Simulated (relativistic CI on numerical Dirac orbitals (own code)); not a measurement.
## Lv114+: computed level list

Method of calculation: Dirac-Coulomb-Breit CI, orbitals from a KLI potential per configuration, model QED (radiative potential, 1s self-energy scaled to tabulated hydrogen-like ionisation energies up to Z = 110 and extrapolated), unscaled Slater integrals (own radial code, finite nucleus).

Configurations in the expansion: 1s², 1s2s, 1s2p, 1s3s, 1s3p, 1s3d, 1s4s, 1s4p, 1s4d, 1s4f, 1s5s, 1s5p, 1s5d, 1s5f, 1s5g, 1s6s, 1s6p, 1s6d, 2s². Levels of other configurations are missing.

```csv
No.,Configuration,Term,J,E (eV),%,Next component (%),jj configuration (%)
1,1s²,¹S,0,0,100,,closed (100)
2,1s2p,³P°,1,169758,67,33 ¹P°,1s 2p1/2 (100)
3,1s2s,³S,1,169887,100,,1s 2s (100)
4,1s2p,³P°,0,170107,100,,1s 2p1/2 (100)
5,1s2s,¹S,0,170441,100,,1s 2s (100)
6,1s2p,³P°,2,184723,100,,1s 2p3/2 (100)
7,1s2p,¹P°,1,184801,67,33 ³P°,1s 2p3/2 (100)
8,1s3p,³P°,1,206139,67,33 ¹P°,1s 3p1/2 (100)
9,1s3s,³S,1,206190,100,,1s 3s (100)
10,1s3p,³P°,0,206222,100,,1s 3p1/2 (100)
11,1s3s,¹S,0,206332,100,,1s 3s (100)
12,1s3d,³D,2,210593,60,40 ¹D,1s 3d3/2 (100)
13,1s3p,³P°,2,210594,100,,1s 3p3/2 (100)
14,1s3d,³D,1,210609,100,,1s 3d3/2 (100)
15,1s3p,¹P°,1,210620,67,33 ³P°,1s 3p3/2 (100)
16,1s3d,³D,3,211488,100,,1s 3d5/2 (100)
17,1s3d,¹D,2,211497,60,40 ³D,1s 3d5/2 (100)
18,1s4p,³P°,1,218128,67,33 ¹P°,1s 4p1/2 (100)
19,1s4s,³S,1,218150,100,,1s 4s (100)
20,1s4p,³P°,0,218160,100,,1s 4p1/2 (100)
21,1s4s,¹S,0,218205,100,,1s 4s (100)
22,1s4p,³P°,2,219958,100,,1s 4p3/2 (100)
23,1s4d,³D,2,219959,60,40 ¹D,1s 4d3/2 (100)
24,1s4d,³D,1,219966,100,,1s 4d3/2 (100)
25,1s4p,¹P°,1,219970,67,33 ³P°,1s 4p3/2 (100)
26,1s4f,³F°,3,220341,57,43 ¹F°,1s 4f5/2 (100)
27,1s4d,³D,3,220342,100,,1s 4d5/2 (100)
28,1s4f,³F°,2,220344,100,,1s 4f5/2 (100)
29,1s4d,¹D,2,220346,60,40 ³D,1s 4d5/2 (100)
30,1s4f,³F°,4,220517,100,,1s 4f7/2 (100)
31,1s4f,¹F°,3,220519,57,43 ³F°,1s 4f7/2 (100)
32,1s5p,³P°,1,223387,67,33 ¹P°,1s 5p1/2 (100)
33,1s5s,³S,1,223398,100,,1s 5s (100)
34,1s5p,³P°,0,223402,100,,1s 5p1/2 (100)
35,1s5s,¹S,0,223425,100,,1s 5s (100)
36,1s5p,³P°,2,224301,100,,1s 5p3/2 (100)
37,1s5d,³D,2,224302,60,40 ¹D,1s 5d3/2 (100)
38,1s5d,³D,1,224305,100,,1s 5d3/2 (100)
39,1s5p,¹P°,1,224307,67,33 ³P°,1s 5p3/2 (100)
40,1s5f,³F°,3,224498,57,43 ¹F°,1s 5f5/2 (100)
41,1s5d,³D,3,224498,100,,1s 5d5/2 (100)
42,1s5f,³F°,2,224499,100,,1s 5f5/2 (100)
43,1s5d,¹D,2,224500,60,40 ³D,1s 5d5/2 (100)
44,1s5g,³G,4,224589,55,45 ¹G,1s 5g7/2 (100)
45,1s5f,³F°,4,224589,100,,1s 5f7/2 (100)
46,1s5g,³G,3,224589,100,,1s 5g7/2 (100)
47,1s5f,¹F°,3,224590,57,43 ³F°,1s 5f7/2 (100)
48,1s5g,³G,5,224641,100,,1s 5g9/2 (100)
49,1s5g,¹G,4,224642,55,45 ³G,1s 5g9/2 (100)
50,1s6p,³P°,1,226131,67,33 ¹P°,1s 6p1/2 (100)
51,1s6s,³S,1,226138,100,,1s 6s (100)
52,1s6p,³P°,0,226140,100,,1s 6p1/2 (100)
53,1s6s,¹S,0,226153,100,,1s 6s (100)
54,1s6p,³P°,2,226650,100,,1s 6p3/2 (100)
55,1s6d,³D,2,226651,60,40 ¹D,1s 6d3/2 (100)
56,1s6d,³D,1,226653,100,,1s 6d3/2 (100)
57,1s6p,¹P°,1,226654,67,33 ³P°,1s 6p3/2 (100)
58,1s6d,³D,3,226764,100,,1s 6d5/2 (100)
59,1s6d,¹D,2,226765,60,40 ³D,1s 6d5/2 (100)
```

Energies count from the lowest computed level; ° marks odd parity. Filled j subshells are mostly left out of the jj labels.

The mean weight of the leading LS term, summed over parents, in these 59 levels is 84 %, and that of the leading jj configuration (from the same eigenvectors) 100 %, so jj coupling describes them better and the LS labels are nominal.

At this charge energies of transitions that change n are usually good to better than 1 %, and those within a shell (Δn = 0) to a few per cent.

LS names give the leading component of a level, which can be under half, so a name can repeat, a term be missing and a line seem to break the LS rules.

A run of the calculation behind this took 2 s (wall time) on one thread (processor not recorded).
